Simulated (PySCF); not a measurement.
Geometry (Å), atoms numbered from 1 in this order:
```xyz
25

W     0.0206   -0.0101   -0.6120
N    -0.0850    0.0642    1.1130
C    -0.1563    0.1375    2.5291
C     0.8175   -0.8170    3.2056
H     0.0507    1.1759    2.8458
H    -1.1895   -0.0877    2.8495
H     0.7350   -0.7388    4.3000
H     0.6075   -1.8570    2.9145
H     1.8538   -0.5839    2.9196
C     1.9816    0.3621   -1.3929
H     2.5343   -0.5813   -1.1981
H     2.5496    1.1747   -0.9174
H     1.9724    0.5369   -2.4829
C    -0.2387    2.0880   -1.1594
H     0.6474    2.6550   -0.8312
H    -1.1333    2.5666   -0.7411
H    -0.2993    2.1602   -2.2597
C    -2.0758    0.1767   -1.2220
H    -2.1063    0.2493   -2.3238
H    -2.5896    1.0570   -0.8148
H    -2.6384   -0.7235   -0.9295
C    -0.3405   -1.9808   -1.3589
H     0.6262   -2.4921   -1.1595
H    -0.5281   -2.0040   -2.4458
H    -1.1257   -2.5642   -0.8577
```

Geometry: PBE0-D3(BJ)/def2-SVP; GIAO shifts from PySCF 2.14.0 with density-fitted response routines, gas phase, scalar relativity only through the core potential, averaged over equivalent atoms.

At KT2/pcSseg-1 (def2-TZVP on W) (244 basis functions, 94 s wall time on 1 thread of an Arm Neoverse V1, shared host):
| atoms | δ (ppm) |
| --- | --- |
| N2 | 360.3 |
| C3 | 59.0 |
| C10/C14/C18/C22 | 44.7 |
| C4 | 21.1 |
| H5/H6 | 4.45 |
| H7/H8/H9 | 1.53 |
| H11/H12/H13/H15/H16/H17/H19/H20/H21/H23/H24/H25 | 1.24 |

δ = σ(ref) − σ, references computed at the same level: NH3 for ¹⁵N (σ = 264.30 ppm); ¹³C (σ = 183.22 ppm), ¹H (σ = 31.18 ppm) vs TMS.

Task: What do these become at PBE0/pcSseg-1 (def2-TZVP on W)?

Result: 
```
                                          atoms  δ at PBE0/pcSseg-1 (def2-TZVP on W)  change
                                             N2                                380.0   +19.7
                                             C3                                 57.3    -1.7
                                C10/C14/C18/C22                                 43.0    -1.7
                                             C4                                 20.7    -0.4
                                          H5/H6                                 4.17   -0.28
                                       H7/H8/H9                                 1.50   -0.03
H11/H12/H13/H15/H16/H17/H19/H20/H21/H23/H24/H25                                 1.01   -0.23
```

δ = σ(ref) − σ, references computed at the same level: NH3 for ¹⁵N (σ = 265.67 ppm); TMS for ¹³C (σ = 184.41 ppm), ¹H (σ = 31.27 ppm).

The largest change is at N2 (nitrogen bonded to C, W). Cost: 244 basis functions, 89 s wall time on 1 thread of an Arm Neoverse V1, shared host. The order of the carbon signals is the same at both levels.

W is described by an effective core potential, so it has no shielding of its own here; spin–orbit effects on the atoms bonded to it, which can be large, are absent, and the values of these neighbours are rough. The averaged H atoms aren't alike in the static structure (σ from 29 to 31 ppm); the average presumes fast exchange among these sites. Experimental scales use liquid or dissolved standards, which lie at an offset from isolated NH3 (liquid NH3: subtract about 20 ppm). Unscaled 15N shifts of sp2 nitrogen come out 20 to 40 ppm too high even then.
